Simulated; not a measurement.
Reaction 2 R1 → P1, each structure at its B3LYP-D3(BJ)/def2-SVP stationary point, reached from a drawn start (curvature not checked).
R1: Cl3In (SMILES [Cl][In]([Cl])[Cl]), charge 0, multiplicity 1.
P1, Cl6In2 (SMILES [Cl][In-]1([Cl])[Cl+][In-]([Cl])([Cl])[Cl+]1) (charge 0, multiplicity 1):
```xyz
8

In     0.0000     0.0000     1.8363
In     0.0000     0.0000    -1.8363
Cl     1.7710     0.0000     0.0000
Cl    -1.7710     0.0000     0.0000
Cl     0.0000     2.0829     2.8894
Cl     0.0000    -2.0829     2.8894
Cl     0.0000     2.0829    -2.8894
Cl     0.0000    -2.0829    -2.8894
```

P less R. No zero-point or thermal terms; no spin–orbit coupling.

Cores are frozen in the correlated methods. In cc and def2 sets filled d and f shells under p-block atoms count as core.

Run with an electronic-structure code. No computed number here is a measurement. Elements past Kr take the def2 small-core potentials, without spin–orbit coupling.

Problem. Estimate the reaction energy that PBE0/def2-TZVPP returns for this input.

Solution. -107 kJ/mol

Problem. Estimate the reaction energy that HF/def2-QZVPP returns for this input.

Solution. -90 kJ/mol

Problem. Predict the reaction energy from CCSD(T)/def2-SVP.

Solution. -146 kJ/mol
